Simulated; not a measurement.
Reactions of CH7BGeS, SMILES `CS[BH][GeH3]`.

Program: an electronic-structure code. Geometries: PBE0-D4/def2-TZVP. ΔE: electronic, gas phase. CCSD(T)/CBS adds triple-zeta CCSD(T) − MP2 to the extrapolated MP2 energy (def2 sets, frozen cores). This one scheme is used for every species. DFT in def2-TZVPP. Elements past krypton have def2 core potentials. For Ge, Te outer-core shells are correlated without core-valence functions, which leaves a few kJ/mol of doubt a bond. Scalar relativity is left out up to krypton. One conformer a species, not always the lowest.

| reaction | MP2/CBS(def2) (eV) | B2PLYP (eV) | ωB97X-V (eV) | HF/CBS(def2) (eV) |
| --- | --- | --- | --- | --- |
| `CS[BH][GeH3]` + `SS` → `S[S][GeH3]` + `BSC` | -0.51 | -0.50 | -0.48 | -0.60 |
| `CS[BH][GeH3]` + `SC1=N[SiH2]1` → `CSBS` + `[GeH3][C]1=N[SiH2]1` | -0.82 | -0.80 | -0.79 | -0.90 |
| `CS[BH][GeH3]` + `CCSC` → `CCBSC` + `C[S][GeH3]` | -0.81 | -0.82 | -0.82 | -0.95 |
| `CS[BH][GeH3]` + `NC1=C[SiH2]1` → `[GeH3][NH]C1=C[SiH2]1` + `BSC` | -0.13 | -0.12 | -0.10 | -0.26 |
| `CS[BH][GeH3]` + ethane → `CC[BH][GeH3]` + CH₃SH | 1.25 | 1.24 | 1.15 | 1.07 |
| `CS[BH][GeH3]` + `CN[SiH2]O` → `C[N]([GeH3])[SiH2]O` + `BSC` | -0.12 | -0.07 | -0.09 | -0.17 |
| `CS[BH][GeH3]` + silanol → `O[SiH2][BH][GeH3]` + CH₃SH | 1.50 | 1.42 | 1.32 | 1.26 |
| `CS[BH][GeH3]` + `OC[TeH]` → `[GeH3][O]C[TeH]` + `BSC` | -0.19 | -0.23 | -0.22 | -0.43 |
| `CS[BH][GeH3]` + `NB(O)F` → `OB(F)[NH][GeH3]` + `BSC` | -0.14 | -0.16 | -0.17 | -0.34 |
| `CS[BH][GeH3]` + `CNBF` → `C[N]([GeH3])BF` + `BSC` | -0.03 | 0.00 | -0.01 | -0.10 |

Task: Give the CCSD(T)/CBS values in the same order. (An estimate is asked.)

Result: The calculation gave: -0.45, -0.81, -0.78, -0.09, 1.20, -0.07, 1.38, -0.16, -0.12, 0.01 eV.

Largest T1 diagnostic: 0.016, for `SC1=N[SiH2]1`.

Wall-clock times of runs on species here (4 to 14 atoms): PBE0-D4/def2-TZVPP single point (25 runs), 0.35 to 11 s each on 2 to 4 threads, plus one NVIDIA H100 GPU for one of the runs; PBE0-D4/def2-TZVP vibrational analysis (19 runs), 7.5 s to 4 min each on 2 to 4 threads. They ran on various AMD EPYC, Arm Neoverse and Intel Xeon processors (where recorded). Some hosts and some GPUs were shared, and the program was a development build.
